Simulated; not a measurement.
Results of a calculation; reference values are marked as such.
Isoelectronic series with 43 electrons, each ion in its NIST ground configuration. Code: a radial shooting solver on a logarithmic mesh with Libxc functionals. Model: scalar-relativistic Kohn-Sham, SCAN, spin-polarised, spherical densities, finite nucleus; open shells are filled with parallel spins first (spin-orbit coupling, left out, can overturn this in heavy ions); meta-GGA in the generalised Kohn-Sham scheme; Fermi nuclear charge, rms radius of each element as measured or else 0.836 A^(1/3) + 0.57 fm. Total energies (hartree) and mean radii <r> (bohr):

ion,configuration,E (hartree),4d down,4d up
Cd5+,[Kr] 4d7,-5588.79220,1.114,1.106
Ba13+,[Kr] 4d7,-8081.3432,0.7388,0.7369
Gd21+,[Kr] 4d7,-11096.1229,0.5643,0.5633
Hf29+,[Kr] 4d7,-14663.5200,0.4587,0.4581
Hg37+,[Kr] 4d7,-18824.0044,0.3869,0.3865
Ra45+,[Kr] 4d7,-23630.8624,0.3345,0.3342
Cm53+,[Kr] 4d7,-29157.1801,0.2945,0.2943
Rf61+,[Kr] 4d7,-35502.6933,0.2628,0.2627

Cost: 8 timed runs behind this needed 0.17 to 0.19 s of wall time each (median 0.17 s), on one thread (processor not recorded).
